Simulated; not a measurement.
`[CH3][GeH]([NH2])[F]` + tert-butylamine → `[CH3][GeH]([F])[NH]C(C)(C)C` + NH₃  (ligand exchange at a Ge–N bond)

Program: an electronic-structure code. Geometries: PBE0-D4/def2-TZVP. ΔE: electronic, gas phase. CCSD(T)/CBS adds triple-zeta CCSD(T) − MP2 to the extrapolated MP2 energy (def2 sets, frozen cores). This one scheme is used for every species. DFT in def2-TZVPP. For Ge outer-core shells are correlated without core-valence functions, which leaves a few kJ/mol of doubt a bond. Scalar relativity is left out up to krypton. Each species was taken in one conformer, which may not be the lowest.

```csv
level,ΔE (kJ/mol)
LDA (SPW92),-1.8
BHLYP,9.5
HF/def2-SVP,10.2
CCSD(T)/def2-SVP,-5.2
```

**Question.** What does CCSD(T)/CBS give? (Estimate.)

**Answer.** The program gave: -4.8 kJ/mol. The listed levels differ from it by 3.0, 14.3, 15.0, -0.4 kJ/mol.

Largest T1 diagnostic among the species: 0.011.

Leaving LDA and LC-ωPBE aside and taking each functional with its dispersion term where it has one, the values, not all of them listed here, spread over 8.3 kJ/mol, from BLYP-D4 to B2PLYP. LDA lies −8.5 kJ/mol from PBE without D4. The D4 term adds −13.1 kJ/mol with B3LYP and −8.0 kJ/mol with PBE0; it sums over pairs of atoms, weighted by their polarisabilities, and B3LYP, whose exchange is more repulsive, gets the larger term.

B3LYP here is the variant with VWN-RPA as its local correlation; programs differ in this.

CCSD(T)/CBS has its own doubt, a few kJ/mol and more with outer-core shells, so smaller differences from it don't rank the levels.

Wall times of runs on species here (4 to 22 atoms): BLYP-D4/def2-TZVPP single point (4 runs), 0.46 to 3.2 s each on 2 to 6 threads, plus one NVIDIA H100 GPU for one of the runs; PBE0-D4/def2-TZVP vibrational analysis (3 runs), 7.5 s to 5.1 min each on 2 to 4 threads. They ran on AMD EPYC 7R13 or Arm Neoverse V1 (where recorded). Some hosts and some GPUs were shared with other jobs. The program was a development build.
